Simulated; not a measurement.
Reactions of `O[Si](O)(O)[O][AlH2]`.

Computed with an electronic-structure code on PBE0-D4/def2-TZVP structures; ΔE is electronic, products minus reactants. CCSD(T)/CBS is the MP2 limit (def2-TZVPP, def2-QZVPP) plus CCSD(T) − MP2 in def2-TZVPP, frozen cores. This one scheme is used for every species, atoms too. Functionals use def2-TZVPP. Open shells (•) are unrestricted, without spin–orbit coupling. Spin–orbit coupling would lower the free atoms: a little for Al, O, Si. def2 core potentials past Kr. For Ge, Sn outer-core shells are correlated without core-valence functions, so the limit isn't a true one: a few kJ/mol of doubt a bond, and 10 to 20 or more in all where bonds break to atoms. Scalar relativity is left out up to krypton. Each species was taken in one conformer, which may not be the lowest. Close contacts that the SMILES don't draw, and that count in the energies: S···Al 2.54 Å in `[AlH2][O]CS`.

| reaction | CCSD(T)/CBS(def2) (kJ/mol) |
| --- | --- |
| `O[Si](O)(O)[O][AlH2]` + `[AlH2][SH]` → `[AlH2][S][AlH2]` + `O[Si](O)(O)O` | ? |
| `O[Si](O)(O)[O][AlH2]` + `CNC` → `CN(C)[Si](O)(O)O` + `[OH][AlH2]` | ? |
| `O[Si](O)(O)[O][AlH2]` + `N[SiH2][GeH3]` → `[AlH2][NH][SiH2][GeH3]` + `O[Si](O)(O)O` | 52 |
| `O[Si](O)(O)[O][AlH2]` + `O[SiH2]F` → `O[SiH](F)[Si](O)(O)O` + `[OH][AlH2]` | 163 |
| `O[Si](O)(O)[O][AlH2]` + CH₃SH → `C[S][AlH2]` + `O[Si](O)(O)O` | ? |
| `O[Si](O)(O)[O][AlH2]` + `O[SiH2]S` → `[AlH2][O][SiH2]S` + `O[Si](O)(O)O` | -1 |
| `O[Si](O)(O)[O][AlH2]` + NH₃ → `N[Si](O)(O)O` + `[OH][AlH2]` | 71 |
| `O[Si](O)(O)[O][AlH2]` + `[SH][SnH3]` → `[AlH2][S][SnH3]` + `O[Si](O)(O)O` | 30 |
| `O[Si](O)(O)[O][AlH2]` + `OCS` → `[AlH2][O]CS` + `O[Si](O)(O)O` | -2 |
| `O[Si](O)(O)[O][AlH2]` → Al• + 5 H• + 4 O• + Si• | 4377 |

Fill in the missing values. (An estimate is asked.)

The calculation gave: `O[Si](O)(O)[O][AlH2]` + `[AlH2][SH]` → `[AlH2][S][AlH2]` + `O[Si](O)(O)O`: +37.4 kJ/mol; `O[Si](O)(O)[O][AlH2]` + `CNC` → `CN(C)[Si](O)(O)O` + `[OH][AlH2]`: +73.9 kJ/mol; `O[Si](O)(O)[O][AlH2]` + CH₃SH → `C[S][AlH2]` + `O[Si](O)(O)O`: +47.3 kJ/mol.

Largest T1 diagnostic: 0.018, for Al•.

Wall times of runs on species here (4 to 16 atoms): PBE0-D4/def2-TZVPP single point (21 runs), 0.35 to 9.6 s each on 2 to 4 threads, plus one NVIDIA H100 GPU for 2 of the runs; PBE0-D4/def2-TZVP vibrational analysis (20 runs), 7.5 s to 6 min each on 2 to 4 threads, plus one NVIDIA H100 GPU for one of the runs. They ran on various AMD EPYC, Arm Neoverse and Intel Xeon processors (where recorded). Some hosts and some GPUs were shared with other jobs. The program was a development build.
